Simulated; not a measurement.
Neutral berkelium, configuration [Rn] 5f8 6d1 7s2 (not the ground configuration).

Method: scalar-relativistic Kohn-Sham, PBEsol, spin-polarised, spherical densities, finite nucleus; open shells are filled with parallel spins first (spin-orbit coupling, left out, can overturn this in heavy ions); Fermi nuclear charge, rms radius 5.82 fm (estimated from 0.836 A^(1/3) + 0.57 fm); computed with a radial shooting solver on a logarithmic mesh with Libxc functionals.

Energy parts (hartree):
| part | energy |
|---|---|
| total | -32040.6328 |
| kinetic | 38527.4091 |
| electron-nucleus | -81882.0486 |
| Hartree | 11826.3048 |
| exchange-correlation | -512.2981 |

Orbitals (lengths in bohr, moments of r in powers of bohr; <r^-3> diverges for s and p1/2):
[
 {"orbital": "1s up", "occ.": "1", "eigenvalue (hartree)": "-4851.684", "<r^-3>": "-", "<1/r>": "135.2", "<r^2>": "0.0002248"},
 {"orbital": "1s down", "occ.": "1", "eigenvalue (hartree)": "-4851.685", "<r^-3>": "-", "<1/r>": "135.2", "<r^2>": "0.0002248"},
 {"orbital": "2s up", "occ.": "1", "eigenvalue (hartree)": "-926.2319", "<r^-3>": "-", "<1/r>": "31.92", "<r^2>": "0.003334"},
 {"orbital": "2s down", "occ.": "1", "eigenvalue (hartree)": "-926.2303", "<r^-3>": "-", "<1/r>": "31.92", "<r^2>": "0.003334"},
 {"orbital": "2p up", "occ.": "3", "eigenvalue (hartree)": "-754.9158", "<r^-3>": "59670", "<1/r>": "25.86", "<r^2>": "0.003069"},
 {"orbital": "2p down", "occ.": "3", "eigenvalue (hartree)": "-754.9143", "<r^-3>": "59670", "<1/r>": "25.86", "<r^2>": "0.003069"},
 {"orbital": "3s up", "occ.": "1", "eigenvalue (hartree)": "-237.9342", "<r^-3>": "-", "<1/r>": "11.71", "<r^2>": "0.02137"},
 {"orbital": "3s down", "occ.": "1", "eigenvalue (hartree)": "-237.9067", "<r^-3>": "-", "<1/r>": "11.71", "<r^2>": "0.02137"},
 {"orbital": "3p up", "occ.": "3", "eigenvalue (hartree)": "-190.9544", "<r^-3>": "14780", "<1/r>": "10.02", "<r^2>": "0.02341"},
 {"orbital": "3p down", "occ.": "3", "eigenvalue (hartree)": "-190.9254", "<r^-3>": "14780", "<1/r>": "10.02", "<r^2>": "0.02341"},
 {"orbital": "3d up", "occ.": "5", "eigenvalue (hartree)": "-153.3512", "<r^-3>": "1561", "<1/r>": "9.235", "<r^2>": "0.01959"},
 {"orbital": "3d down", "occ.": "5", "eigenvalue (hartree)": "-153.3280", "<r^-3>": "1561", "<1/r>": "9.236", "<r^2>": "0.01958"},
 {"orbital": "4s up", "occ.": "1", "eigenvalue (hartree)": "-62.56475", "<r^-3>": "-", "<1/r>": "5.128", "<r^2>": "0.09748"},
 {"orbital": "4s down", "occ.": "1", "eigenvalue (hartree)": "-62.54593", "<r^-3>": "-", "<1/r>": "5.127", "<r^2>": "0.09748"},
 {"orbital": "4p up", "occ.": "3", "eigenvalue (hartree)": "-47.24365", "<r^-3>": "3997", "<1/r>": "4.447", "<r^2>": "0.1154"},
 {"orbital": "4p down", "occ.": "3", "eigenvalue (hartree)": "-47.22728", "<r^-3>": "3996", "<1/r>": "4.447", "<r^2>": "0.1154"},
 {"orbital": "4d up", "occ.": "5", "eigenvalue (hartree)": "-32.94094", "<r^-3>": "389.0", "<1/r>": "4.015", "<r^2>": "0.1251"},
 {"orbital": "4d down", "occ.": "5", "eigenvalue (hartree)": "-32.92271", "<r^-3>": "388.9", "<1/r>": "4.015", "<r^2>": "0.1250"},
 {"orbital": "4f up", "occ.": "7", "eigenvalue (hartree)": "-18.20339", "<r^-3>": "88.89", "<1/r>": "3.677", "<r^2>": "0.1203"},
 {"orbital": "4f down", "occ.": "7", "eigenvalue (hartree)": "-18.17586", "<r^-3>": "88.89", "<1/r>": "3.677", "<r^2>": "0.1202"},
 {"orbital": "5s up", "occ.": "1", "eigenvalue (hartree)": "-14.35532", "<r^-3>": "-", "<1/r>": "2.353", "<r^2>": "0.4045"},
 {"orbital": "5s down", "occ.": "1", "eigenvalue (hartree)": "-14.26806", "<r^-3>": "-", "<1/r>": "2.360", "<r^2>": "0.4028"},
 {"orbital": "5p up", "occ.": "3", "eigenvalue (hartree)": "-9.49738", "<r^-3>": "1003", "<1/r>": "2.013", "<r^2>": "0.5187"},
 {"orbital": "5p down", "occ.": "3", "eigenvalue (hartree)": "-9.38655", "<r^-3>": "1011", "<1/r>": "2.020", "<r^2>": "0.5162"},
 {"orbital": "5d up", "occ.": "5", "eigenvalue (hartree)": "-4.68733", "<r^-3>": "81.31", "<1/r>": "1.686", "<r^2>": "0.7055"},
 {"orbital": "5d down", "occ.": "5", "eigenvalue (hartree)": "-4.55686", "<r^-3>": "82.08", "<1/r>": "1.692", "<r^2>": "0.7025"},
 {"orbital": "5f up", "occ.": "7", "eigenvalue (hartree)": "-0.32588", "<r^-3>": "9.409", "<1/r>": "1.136", "<r^2>": "1.693"},
 {"orbital": "5f down", "occ.": "1", "eigenvalue (hartree)": "-0.19605", "<r^-3>": "9.162", "<1/r>": "1.116", "<r^2>": "1.842"},
 {"orbital": "6s up", "occ.": "1", "eigenvalue (hartree)": "-2.17394", "<r^-3>": "-", "<1/r>": "1.010", "<r^2>": "1.928"},
 {"orbital": "6s down", "occ.": "1", "eigenvalue (hartree)": "-2.05005", "<r^-3>": "-", "<1/r>": "1.000", "<r^2>": "1.959"},
 {"orbital": "6p up", "occ.": "3", "eigenvalue (hartree)": "-1.01100", "<r^-3>": "159.9", "<1/r>": "0.7880", "<r^2>": "3.047"},
 {"orbital": "6p down", "occ.": "3", "eigenvalue (hartree)": "-0.91576", "<r^-3>": "152.2", "<1/r>": "0.7735", "<r^2>": "3.153"},
 {"orbital": "6d up", "occ.": "1", "eigenvalue (hartree)": "-0.08621", "<r^-3>": "4.474", "<1/r>": "0.4302", "<r^2>": "11.33"},
 {"orbital": "6d down", "occ.": "0", "eigenvalue (hartree)": "-0.04607", "<r^-3>": "3.365", "<1/r>": "0.3833", "<r^2>": "15.33"},
 {"orbital": "7s up", "occ.": "1", "eigenvalue (hartree)": "-0.17974", "<r^-3>": "-", "<1/r>": "0.3379", "<r^2>": "15.50"},
 {"orbital": "7s down", "occ.": "1", "eigenvalue (hartree)": "-0.15233", "<r^-3>": "-", "<1/r>": "0.3214", "<r^2>": "17.12"}
]

The highest occupied level is 6d up at -2.346 eV. The density falls to 0.001 e/bohr^3 at r = 5.17 bohr. Spin moment in Bohr magnetons: 7. The electron density at the nucleus is 1.053e+07 e/bohr^3 (large components only). Summed over all electrons, <r^2> = 95.30 bohr^2, which gives a Langevin (diamagnetic) susceptibility term of -75.5 x 10^-6 cm^3/mol. The spin density at the nucleus is 3.62 e/bohr^3 (1s 0.09, 2s -3.87, 3s -21.31, 4s 18.89, 5s -78.58, 6s 58.00, 7s 30.40).

The run behind this needed 0.36 s of wall time on one thread (processor not recorded).
